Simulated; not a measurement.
Someone meant to run the program with B3LYP/STO-3G on HCl$_{4}$Si$_{2}$, charge +1, singlet, at a GFN2-xTB geometry (a state made from the parent by changing its charge).

The program was given this input:
Input:
```yaml
crystal:
  periodic: [false, false, false]
  atoms:
    - {symbol: Cl, position_ang: [1.90058336, -1.96485343, -0.55721333]}
    - {symbol: Si, position_ang: [1.06146558, -0.22732936, -0.20031805]}
    - {symbol: Cl, position_ang: [1.42997844, 0.20279200, -0.04107839]}
    - {symbol: Si, position_ang: [-1.33409004, 0.01849011, -0.38242684]}
    - {symbol: Cl, position_ang: [-2.13906946, -1.00200039, 1.12123920]}
    - {symbol: Cl, position_ang: [-1.73071141, 1.96538221, -0.31527312]}
    - {symbol: H, position_ang: [-1.63421017, -0.56017836, -1.68854230]}
basis:
  gaussian:
    orbitals: STO-3G
hamiltonian:
  xc: b3lyp
total_charge: 1
```

The log (banner, timings and long lists left out):

```
Functional definition: B3LYP
601 factors; integrals over basis functions are off by at most 3.6e-5 eV
mean field evaluation 1: about -64689.1447 eV, gradient 3.6e1 eV
mean field evaluation 2: about -64677.9158 eV, gradient 6.6e1 eV
mean field evaluation 4: about -64695.4174 eV, gradient 2.7e0 eV
mean field evaluation 8: about -64695.4947 eV, gradient 4.8e-2 eV
mean field -64695.49468042 eV, -2377.5155773240 hartree, gradient 1.0e-5 eV, S^2 0.000000; 0 other end points of the search recorded, 0 dependent functions left out
reference -64695.49488670 eV, -2377.5155849049 hartree; 48, 48 occupied and 7, 7 virtual orbitals, 601 factors
Total energy: -64695.49488670 eV, -2377.5155849049 hartree
```

Problem. Diagnose this run.

Solution. Two atoms were placed far too close. The run ends without an error, but with the wrong result: -2377.51558 Eh against -2393.51603 Eh for the correct input (16.00 Eh). Mend: move them back to a bonding distance.
```diff
-    - {symbol: Cl, position_ang: [1.42997844, 0.20279200, -0.04107839]}
+    - {symbol: Cl, position_ang: [2.28984178, 1.20640852, 0.33048083]}
```
